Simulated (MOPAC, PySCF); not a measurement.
C2H4BN, SMILES `BNC#C` (H–B–N–C torsion 0°), neutral singlet in the gas phase. 

Cartesian coordinates (Å):
SMILES: BNC#C
```xyz
8

B     -1.4737     0.2021     0.1841
N     -0.3327    -0.5220    -0.1864
C      0.9471    -0.0925    -0.1033
C      2.0786     0.2801    -0.0328
H     -1.3432     1.2996     0.6153
H     -2.5282    -0.3288     0.0451
H     -0.4306    -1.4571    -0.5549
H      3.0827     0.6185     0.0329
```
Charge 0, multiplicity 1.

All levels are single points at this geometry (CAM-B3LYP-D3(BJ)/def2-TZVP); Pople sets use spherical d functions. Orbital energies aren't observables, and empty levels follow the basis.

```tsv
level	HOMO (eV)	LUMO (eV)	gap (eV)	dipole (D)	vertical IE, Delta-SCF (eV)
CAM-B3LYP-D3(BJ)/def2-TZVP in PySCF	-8.59	0.36	8.95	1.25	9.61
PBE-D3(BJ)/def2-TZVP in PySCF	-6.17	-1.64	4.52	1.37	9.54
B3LYP/3-21G in PySCF	-6.82	-0.34	6.48	1.57	–
B3LYP/6-311+G** in PySCF	-7.08	-0.99	6.09	1.26	–
M06-2X/6-31G* in PySCF	-8.14	0.86	9.00	1.33	–
PBE/6-31G* in PySCF	-5.77	-1.15	4.62	1.51	9.31
SVWN5/6-31G* in PySCF	-5.93	-1.38	4.55	1.56	9.57
HF/6-31G* in PySCF	-9.60	3.70	13.30	1.18	8.28
HF/STO-3G in PySCF	-7.97	7.81	15.78	1.15	–
AM1 in MOPAC	-9.79	1.69	11.49	0.99	–
PM3 in MOPAC	-10.20	0.77	10.97	2.77	–
PM6 in MOPAC	-9.97	0.40	10.38	1.45	–
PM7 in MOPAC	-9.97	-0.33	9.64	1.48	–
```
